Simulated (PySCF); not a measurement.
Compound: C2H11BP2Si.
Atom-mapped SMILES: `[CH3:1][B:2]([CH3:3])[PH:4][SiH2:5][PH2:6]`

A calculation gives these core lines: B 1s: 195.28 eV; C 1s: 289.98 eV; Si 1s: 1846.39 eV; Si 2p3/2: 106.61 eV; P 1s: 2149.00 (area 1), 2149.75 (area 1) eV; P 2p3/2: 135.51 (area 1), 136.22 (area 1) eV.

The calculation used PySCF, delta-SCF UKS SCAN, pcX-2 on the ionised atom, pcseg-1 elsewhere, spin-free X2C. Isolated species at its PBE0-D3(BJ)/def2-SVP geometry (one conformer only).

Q: Assign the P 1s lines to atoms.

A: 2149.00 eV: P4 (three-coordinate phosphorus); 2149.75 eV: P6 (three-coordinate phosphorus). The listed P 1s values span 0.75 eV, from P4 (bonded to H, B and Si) to P6 (bonded to 2 H and Si). Summing the Pauling electronegativity differences to the bonded atoms, each weighted by its formal bond order, gives -0.43 for the lowest site and -0.27 for the highest.

Q: Order the phosphorus atoms by P 2p3/2 binding energy.

A: 135.51 eV: P4 (three-coordinate phosphorus); 136.22 eV: P6 (three-coordinate phosphorus). The listed P 2p3/2 values span 0.71 eV, from P4 (bonded to H, B and Si) to P6 (bonded to 2 H and Si). Summing the Pauling electronegativity differences to the bonded atoms, each weighted by its formal bond order, gives -0.43 for the lowest site and -0.27 for the highest.

Bonded neighbours of each site: C1/C3: 3 H and B; B2: 2 C and P; P4: H, B and Si; Si5: 2 H and 2 P; P6: 2 H and Si.

Q: Which effective nuclear charge Zeff reproduces each element's mean 1s value in the hydrogen-like formula E = 13.606 eV × Zeff²?

A: B (Z = 5): mean 195.3 eV, Zeff = 3.79, Z − Zeff = 1.21; C (Z = 6): mean 290.0 eV, Zeff = 4.62, Z − Zeff = 1.38; Si (Z = 14): mean 1846.4 eV, Zeff = 11.65, Z − Zeff = 2.35; P (Z = 15): mean 2149.4 eV, Zeff = 12.57, Z − Zeff = 2.43. Means run over the listed sites, weighted by atom count.

One atom of each set of topologically equivalent atoms was ionised and stands for the set; in this conformer not all members are related by symmetry, and their own values weren't computed. Spin contamination (⟨S²⟩ against 0.75 for a pure doublet) is marked for B 1s of B2 (0.90), which makes this value less certain. Spin–orbit coupling isn't in the SCF: each 2p doublet comes from a relaxed spin-free hole plus a matrix of the shell (mean-field spin–orbit coupling and the ground-state 2p splitting), with 2p3/2 averaged over its two sublevels. 2p1/2 minus 2p3/2 (ligand field included): P 0.89 eV, Si 0.62 eV.

Time: 74 s wall. Hardware: Arm Neoverse V2, one thread, no GPU, on a shared host.

Conformer computed: `[CH3:1][B:2]([CH3:3])[PH:4][SiH2:5][PH2:6]`: C1–B2–P4–Si5 -121°, B2–P4–Si5–P6 43°, H–P6–Si5–P4 70°, H–P6–Si5–P4 165°.
